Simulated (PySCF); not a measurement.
Isomers of C7H10N (doublet state), one GFN2-xTB conformer each. Single-point energies are computed at B3LYP/pcH-1 (PySCF, gas phase, no added dispersion term), electronic only. GFN2-xTB treats the open shell by occupation alone, and not every SCF solution was tested for stability.

**Question.** Rank them by B3LYP/pcH-1 energy, lowest first (kcal/mol).
A. `[H]/[C:1]=[CH:2]\[N:3]=[C:4]1/[CH2:5][CH2:6][C@@H:7]1[CH3:8]` (doublet state) with C1–C2–N3–C4 179°
B. `[NH2:1][CH2:2][C:3]1=[CH:4][CH2:5][CH:6][CH:7]=[CH:8]1` (doublet state) with H–N1–C2–C3 60° and -58°, N1–C2–C3–C4 -105°
C. `[CH:1]#[C:2][C@H:3]1[CH2:4][CH:5][CH2:6][N:7]1[CH3:8]` (doublet state) with C2–C3–C4–C5 150°, C3–C4–C5–C6 -13°, C4–C5–C6–N7 -9°, C5–C6–N7–C8 156°
D. `[CH:1]=[C:2]=[C:3](/[CH:4]=[N:5]/[CH3:6])[CH2:7][CH3:8]` (doublet state) with C2–C3–C4–N5 179°, C2–C3–C7–C8 85°
E. `[CH3:1][CH2:2][C:3]1[CH:4]=[CH:5][N:6]=[CH:7][CH2:8]1` (doublet state) with C1–C2–C3–C4 94°
F. `[CH3:1][CH2:2][C:3]1=[CH:4][CH:5]=[N:6][CH2:7][CH:8]1` (doublet state) with C1–C2–C3–C4 -80°
G. `[H]/[C:1]=[C:2](\[CH2:3][NH2:4])[C:5](=[CH2:6])[CH:7]=[CH2:8]` (doublet state) with C1–C2–C3–N4 -112°, C2–C3–N4–H 177° and 58°, C1–C2–C5–C6 170°, C2–C5–C7–C8 5°
H. `[CH3:1][C:2]1=[CH:3][CH:4]=[CH:5][C@@H:6]1[CH:7][NH2:8]` (doublet state) with C5–C6–C7–N8 81°, C6–C7–N8–H 43° and 177°

**Answer.** E (0.0), F (1.2), B (2.8), H (21.0), D (33.8), C (57.1), A (58.4), G (63.5).

As drawn, the highest has an N–H bond, which the lowest lacks. Neighbours under 5.0 kcal/mol apart (CC[C]1C=CN=CC1 and CCC1=CC=NC[CH]1; CCC1=CC=NC[CH]1 and NCC1=CC[CH]C=C1; C#C[C@H]1C[CH]CN1C and [H]/[C]=C\N=C1/CC[C@@H]1C) can change places with a better method, another conformer or zero-point energy. GFN2-xTB itself gives, in the same order: 0.0, 1.2, 13.5, 31.1, 41.1, 50.6, 57.7, 85.2. Both levels put the same isomer lowest; measured from each level's own lowest isomer, the values differ by up to 21.7 kcal/mol ([H]/[C]=C(\CN)C(=C)C=C: 85.2 against 63.5).

Time and hardware: 8 timed runs behind this (inputs of 18 atoms) took 80 s to 3.5 min of wall time each (median 2.1 min), on one thread of various AMD EPYC and Intel Xeon processors (where recorded). Some hosts were shared with other jobs.
